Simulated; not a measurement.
Consider the cleavage of the Zn–Ga bond: `[F][GaH][ZnH]` + `BNC` → `B[N](C)[ZnH]` + `[F][GaH2]`.

Gas-phase electronic energies from the program, PBE0-D4/def2-TZVP geometries. CCSD(T)/CBS adds triple-zeta CCSD(T) − MP2 to the extrapolated MP2 energy (def2 sets, frozen cores). Functionals use def2-TZVPP. B3LYP here is the variant with VWN-RPA as its local correlation; programs differ in this. For Ga outer-core shells are correlated without core-valence functions, which leaves a few kJ/mol of doubt a bond. Scalar relativity is left out up to krypton.

```csv
level,ΔE (kcal/mol)
PBE-D4,8.9
ωB97M-V,7.9
B2PLYP,7.2
B3LYP,10.2
```

What does CCSD(T)/CBS give? (Estimate.)

Computed: +6.8 kcal/mol. The listed levels differ from it by 2.1, 1.1, 0.4, 3.4 kcal/mol.

Largest T1 diagnostic among the species: 0.016.

In def2-TZVPP, CCSD(T) changes the Hartree–Fock value by −5.5 kcal/mol (the triples alone add −1.0 kcal/mol) and MP2 changes it by −7.6 kcal/mol. The D4 term adds −1.3 kcal/mol with B3LYP and −0.7 kcal/mol with PBE0; it sums over pairs of atoms, weighted by their polarisabilities, and B3LYP, whose exchange is more repulsive, gets the larger term.

CCSD(T)/CBS has its own doubt, a few kJ/mol and more with outer-core shells, so smaller differences from it don't rank the levels.

Wall-clock times of runs on species here (4 to 10 atoms): PBE-D4/def2-TZVPP single point (4 runs), 0.9 to 2.1 s each; PBE0-D4/def2-TZVP vibrational analysis (3 runs), 27 to 61 s each. They ran on 2 to 4 threads of AMD EPYC 7B13 or Arm Neoverse V2 (where recorded). Some hosts were shared, and the program was a development build.
